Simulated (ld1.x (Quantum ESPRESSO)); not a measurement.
## Sc (Z = 21): TM pseudisation with Wu–Cohen, scalar-relativistic reference atom.

Input for ld1.x (Quantum ESPRESSO) 7.5:

```
&input
   title='Sc', zed=21., rel=1, dft='WC', iswitch=3,
   config='[Ar] 3d1 4s2 4p0',
   nld=3, rlderiv=2.55, eminld=-6.0, emaxld=5.0, deld=0.02
 /
 &inputp
   pseudotype=2, tm=.true., lloc=-2, rcloc=1.85,
   nlcc=.true., new_core_ps=.true., rcore=1.00,
   file_pseudopw='Sc.UPF', file_wfcaegen='ae.wfc', file_wfcncgen='nc.wfc', file_beta='beta', file_chi='chi'
 /
3
3S  1  0   2.00   0.00  1.70  1.70  0.0
3P  2  1   6.00   0.00  1.15  1.15  0.0
3D  3  2   1.00   0.00  2.35  2.35  0.0
 &test
   configts(1)='3s2 3p6 3d1 4s2 4p0'
 /
```

Command:

```bash
ld1.x < Sc.in > Sc.out
```

Output (shortened: banner, matrices, multipoles, cross overlaps and the repeated all-electron block are left out):

```
Program LD1 v.7.5
     --------------------------- All-electron run ----------------------------

     Sc
     scalar relativistic calculation

     atomic number is 21.00
     dft =WC   lsd =0 sic =0 latt =0  beta=0.20 tr2=1.0E-14
     Exchange-correlation= WC
                           (   1   4  11   4   0   0   0)
     mesh =1173 r(mesh) = 100.03074 a.u. xmin = -7.00 dx = 0.01250
     1 Ry =  13.60569312 eV, c = 137.03599908

     n l     nl                  e(Ry)          e(Ha)          e(eV)
     1 0     1S 1( 2.00)      -323.0637      -161.5318     -4395.5052
     2 0     2S 1( 2.00)       -34.8362       -17.4181      -473.9703
     2 1     2P 1( 6.00)       -28.5379       -14.2689      -388.2777
     3 0     3S 1( 2.00)        -4.0349        -2.0174       -54.8976
     3 1     3P 1( 6.00)        -2.4675        -1.2338       -33.5721
     3 2     3D 1( 1.00)        -0.2391        -0.1195        -3.2525
     4 0     4S 1( 2.00)        -0.3083        -0.1541        -4.1943
     4 1     4P 1( 0.00)        -0.1060        -0.0530        -1.4423

     final scf error:  3.4E-15 reached in  32 iterations

     Etot =   -1527.422047 Ry,    -763.711023 Ha,  -20781.635636 eV

     Ekin =    1539.009368 Ry,     769.504684 Ha,   20939.289169 eV
     Encl =   -3629.386408 Ry,   -1814.693204 Ha,  -49380.317687 eV
     Eh   =     639.998168 Ry,     319.999084 Ha,    8707.618670 eV
     Exc  =     -77.043174 Ry,     -38.521587 Ha,   -1048.225789 eV

     normalization and overlap integrals

     s(1S/1S) =  1.000000  <r> =   0.0731  <r2> =    0.0072  r(max) =   0.0476
     s(2S/2S) =  1.000000  <r> =   0.3438  <r2> =    0.1399  r(max) =   0.2845
     s(2P/2P) =  1.000000  <r> =   0.3078  <r2> =    0.1171  r(max) =   0.2329
     s(3S/3S) =  1.000000  <r> =   1.0753  <r2> =    1.3347  r(max) =   0.9213
     s(3P/3P) =  1.000000  <r> =   1.1687  <r2> =    1.6117  r(max) =   0.9685
     s(3D/3D) =  1.000000  <r> =   1.8650  <r2> =    4.7896  r(max) =   1.0974
     s(4S/4S) =  1.000000  <r> =   3.6988  <r2> =   15.7200  r(max) =   3.0971
     s(4P/4P) =  1.000000  <r> =   5.0082  <r2> =   29.4623  r(max) =   4.0268

     ------------------------ End of All-electron run ------------------------

     --------------------- Generating NC pseudopotential ---------------------

      Generating local potential from pseudized AE potential:
      Matching radius rcloc =   1.8500
      Enforcing V''(0)=0 (lloc=-2)

      Local pseudo, rcloc= 1.832 Estimated cut-off energy=     9.27 Ry

      Computing core charge for nlcc:

       r > 1.01 : true rho core
      Core charge pseudized with two Bessel functions
      Integrated core pseudo-charge :   2.61

      Wfc   3S  rcut= 1.700  Using Troullier-Martins method

      Wfc   3P  rcut= 1.139  Using Troullier-Martins method

      Wfc   3D  rcut= 2.352  Using Troullier-Martins method

     ------------------- End of pseudopotential generation -------------------

     Computing logarithmic derivative in   2.55167
     Computing logarithmic derivative in   2.55167
     Computing the partial wave expansion
     R is outside the sphere for l=    0 j= 0.00
     R is outside the sphere for l=    1 j= 0.00
     R is outside the sphere for l=    2 j= 0.00

     ---------------------- Testing the pseudopotential ----------------------

     Sc
     scalar relativistic calculation

     atomic number is 21.00   valence charge is 11.00
     dft =WC   lsd =0 sic =0 latt =0  beta=0.20 tr2=1.0E-14
     mesh =1173 r(mesh) = 100.03074 xmin = -7.00 dx = 0.01250

     n l     nl             e AE (Ry)        e PS (Ry)    De AE-PS (Ry)
     1 0     3S   1( 2.00)       -4.03490       -4.03490       -0.00000
     2 1     3P   1( 6.00)       -2.46751       -2.46754        0.00004
     3 2     3D   1( 1.00)       -0.23905       -0.23906        0.00000
     2 0     4S   1( 2.00)       -0.30827       -0.31887        0.01059  !
     3 1     4P   1( 0.00)       -0.10601       -0.10361       -0.00239

     eps = 7.1E-15  iter = 11

     Etot =   -1527.422047 Ry,    -763.711023 Ha,  -20781.635636 eV
     Etotps =   -95.022605 Ry,     -47.511302 Ha,   -1292.848397 eV

     Ekin =      33.994766 Ry,      16.997383 Ha,     462.522350 eV
     Encl =    -166.916228 Ry,     -83.458114 Ha,   -2271.010972 eV
     Ehrt =      73.126371 Ry,      36.563186 Ha,     994.934968 eV
     Ecxc =     -13.978735 Ry,      -6.989368 Ha,    -190.190380 eV
     (Ecc =      -1.325493 Ry,      -0.662746 Ha,     -18.034249 eV)
     Epseu=     -21.248779 Ry,     -10.624389 Ha,    -289.104362 eV

     ---------------------- End of pseudopotential test ----------------------
```

ld1.x takes every shell without a wave as core, so the model core holds the 4s electrons as well and exchange and correlation see them twice. This cancels in the reference configuration, but the file is broken for other ones, and its errors say nothing about a proper core correction.

Generation and configuration tests took about 1.2 s on one core of a shared server CPU.
